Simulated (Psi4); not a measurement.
Input for Psi4:
```
memory 2 GB

molecule {
0 1
  H     0.00000000    0.00000000    0.36858300
  H     0.00000000    0.00000000   -0.36858300
}

set basis 6-31g**
set scf_type pk
set puream true
set d_convergence 1e-8
set dft_radial_points 99
set dft_spherical_points 590

energy('wb97m-v')
print_variables()
```

What does this run give for the dipole moment, number of basis functions, nuclear repulsion energy?


- dipole moment: 0.00 D
- number of basis functions: 10
- nuclear repulsion energy: 0.7179 Eh
